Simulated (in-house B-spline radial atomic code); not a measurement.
Ionisation energies along the 23-electron series, configuration [Ar] 3d5, as differences of self-consistent energies. Dirac energy differences include first-order Breit, QED and recoil terms. NIST's values go from ground level to ground level; the uncertainty of those that are theory runs from under 0.1 % in few-electron ions to several per cent in heavy many-electron ones. Computed with an all-electron radial atomic-structure program (B-spline basis): Dirac-Hartree-Fock, average of the configuration, finite nuclei.

```csv
ion,configuration after,ionisation energy (eV),IE/(q+1)² (eV),Breit and QED recoil part (eV),tabulated value (eV),tabulated kind,computed minus tabulated (eV)
Cf75+,[Ar] 3d4,9781.0,1.6934,-9.8381,9660,tabulated theory,121
Es76+,[Ar] 3d4,10031.4,1.6919,-10.227,9910,tabulated theory,121
Fm77+,[Ar] 3d4,?,?,?,?,tabulated theory,?
Md78+,[Ar] 3d4,10542.2,1.6892,-11.036,10410,tabulated theory,132
No79+,[Ar] 3d4,10802.5,1.6879,-11.456,10660,tabulated theory,143
Lr80+,[Ar] 3d4,?,?,?,?,tabulated theory,?
Rf81+,[Ar] 3d4,11333.0,1.6855,-12.328,11180,tabulated theory,153
```

**Question.** Fill in the row of Fm77+.

**Answer.** ionisation energy (eV): 10285.2; IE/(q+1)² (eV): 1.6905; Breit and QED recoil part (eV): -10.626; tabulated value (eV): 10160; computed minus tabulated (eV): 125.

**Question.** Fill in the row of Lr80+.

**Answer.** ionisation energy (eV): 11066.1; IE/(q+1)² (eV): 1.6867; Breit and QED recoil part (eV): -11.887; tabulated value (eV): 10920; computed minus tabulated (eV): 146.

Where a p, d or f electron is removed, the computed value is a mean over both j, so it misses the tabulated one by a part of the spin-orbit splitting; averaging over terms and missing correlation add to the gap, relatively most at low charge.

Timing: 14 timed runs behind this needed 0.38 to 1 s of wall time each (median 0.55 s), on one thread (processor not recorded).
